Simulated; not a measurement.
**Reading a saddle point**

A first-order saddle point of CH$_{7}$NSSi, closed shell, PBE0-D4/def2-TZVP, with one imaginary mode of 491i cm⁻¹:

| atom | x (Å) | y (Å) | z (Å) |
| --- | --- | --- | --- |
| Si1 | 0.6762 | 0.2784 | 0.2793 |
| S2 | 0.2562 | -0.8897 | -1.9783 |
| N3 | 0.3895 | 1.7031 | -0.4376 |
| H4 | 0.1123 | 0.5240 | -1.7834 |
| H5 | 2.0091 | -0.2890 | 0.6437 |
| C6 | -0.6759 | -0.5245 | 1.2591 |
| H7 | -1.0419 | -1.1314 | -1.7314 |
| H8 | 1.1290 | 2.3472 | -0.6792 |
| H9 | -0.5822 | -1.6121 | 1.2730 |
| H10 | -0.6194 | -0.1647 | 2.2915 |
| H11 | -1.6530 | -0.2413 | 0.8633 |

Basis: def2-TZVPP and def2-QZVPP; cores frozen in the correlated methods. Extrapolation: Hartree–Fock as exp(−7.88 √X), correlation as X^−2.97.

Problem. Which contacts change along the imaginary mode, and what lies on either side? (A judgement: the text doesn't fix the answer.)

Solution. The calculation gives: The step is CH₇NSSi ([CH3][SiH]([NH2])[SH]) → CH₅NSi ([CH3][SiH][NH]) + H₂S, with the molecules in contact on both sides. Shortening one way: S2–H4; lengthening the same way: Si1–S2, N3–H4.
| pair | one side (Å) | saddle (Å) | other side (Å) |
| --- | --- | --- | --- |
| S2–H4 | 3.48 | 1.43 | 1.34 |
| Si1–S2 | 2.16 | 2.58 | 2.77 |
| N3–H4 | 1.01 | 1.81 | 3.46 |

Problem. Which side is lower, and how far does the saddle lie above each? (To be estimated.)

Solution. By the calculation: The side with Si1–S2, N3–H4 short is lower by 62.84 kcal/mol; the saddle lies 68.14 kcal/mol above it and 5.30 kcal/mol above the other (CCSD(T) at an estimated basis limit (MP2 extrapolated from triple and quadruple zeta, plus CCSD(T) − MP2 in triple zeta); electronic energies).

The T1 diagnostic stays at or below 0.016.

Labels in which every atom is bracketed show which atoms are joined, not bond orders.

For scale, one of the runs: CCSD(T)/def2-TZVPP, 244 basis functions, launched by `dft run in.yaml --threads 4 --pin off --events-out ev --progress --plain --max-ram 9574MiB`. Time: 70 s of wall clock on 4 CPU threads of an Arm Neoverse V2; the host was shared. Peak host memory: 4.6 GiB.
